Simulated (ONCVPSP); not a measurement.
## Sb (Z = 51): what ONCVPSP 4.0.1 does with a changed input

Command:

```bash
oncvpsp.x < Sb.dat > Sb.out
```

Input:

```
# ATOM AND REFERENCE CONFIGURATION
# atsym  z   nc   nv     iexc    psfile
  Sb 51.00    8    3        4      upf
#
#   n    l    f
    1    0    2.00
    2    0    2.00
    2    1    6.00
    3    0    2.00
    3    1    6.00
    3    2   10.00
    4    0    2.00
    4    1    6.00
    4    2   10.00
    5    0    2.00
    5    1    3.00
#
# PSEUDOPOTENTIAL AND OPTIMIZATION
# lmax
    2
#
#   l,   rc,      ep,       ncon, nbas, qcut
    0    1.85    0.00    5    9   40.00
    1    1.80    0.00    4    7    3.70
    2    1.65    0.00    4    8    9.80
#
# LOCAL POTENTIAL
# lloc, lpopt,  rc(5),   dvloc0
    2    5    1.65    0.00
#
# VANDERBILT-KLEINMAN-BYLANDER PROJECTORs
# l, nproj, debl
    0    3    1.90
    1    2    1.60
    2    0    2.20
#
# MODEL CORE CHARGE
# icmod, fcfact, rcfact
    3    2.50    1.15
#
# LOG DERIVATIVE ANALYSIS
# epsh1, epsh2, depsh
   -3.00    5.00    0.02
#
# OUTPUT GRID
# rlmax, drl
    6.00    0.01
#
# TEST CONFIGURATIONS
# ncnf
    4
# nvcnf
#   n    l    f
    3
    4    2   10.00
    5    0    2.00
    5    1    2.00
#
    3
    4    2   10.00
    5    0    2.00
    5    1    1.00
#
    3
    4    2   10.00
    5    0    2.00
    5    1    0.00
#
    3
    4    2    9.00
    5    0    2.00
    5    1    3.00
#
```

Output:

```
ONCVPSP  (Optimized Norm-Conservinng Vanderbilt PSeudopotential)
scalar-relativistic version 4.0.1

#   n    l    f        energy (Ha)
    1    0    2.00    -1.1137177E+03
    2    0    2.00    -1.6947481E+02
    2    1    6.00    -1.5214197E+02
    3    0    2.00    -3.3226150E+01
    3    1    6.00    -2.7576610E+01
    3    2   10.00    -1.8957814E+01
    4    0    2.00    -5.4695594E+00
    4    1    6.00    -3.7406078E+00
    4    2   10.00    -1.2313839E+00
    5    0    2.00    -4.7152657E-01
    5    1    3.00    -1.7742736E-01

Reference configufation results
  iterations    25
  all-electron total energy (Ha)   -6.48145081D+03

Begin loop to  construct optimized pseudo wave functions
and semi-local pseudopoentials for all angular momenta

   Wellstate for l =  0  n =  6
     eigenvalue =   1.4285
     asymptotic potential =   1.9285
     half-point radius =  2.8746

   Wellstate for l =  0  n =  7
     eigenvalue =   3.3285
     asymptotic potential =   3.8285
     half-point radius =  3.1959

Calculating optimized projector #   1

 for l=   0

    Fraction of norm inside rc  0.340927
    Optimizing pswf for qcut=  40.00 a_B^-1,  ecut= 800.00 Ha
    Residual kinetic energy error=  1.08D-03 Ha
 ERROR pspot:  first pseudo wave function has node,          program will stop
 ERROR pspot: try changing psp parameters for this l
```

Task: This input was made by a single change from one that runs to its end. What was changed?

Result: The change: qcut of l = 0 set to 40.00. The program stops during the generation: "ERROR pspot: first pseudo wave function has node, program will stop".

Run times: of two timed runs behind this (1 unconverged or failed), the shorter lasted 0.3 s of wall time and the longer 3.7 s, on one thread (processor not recorded).
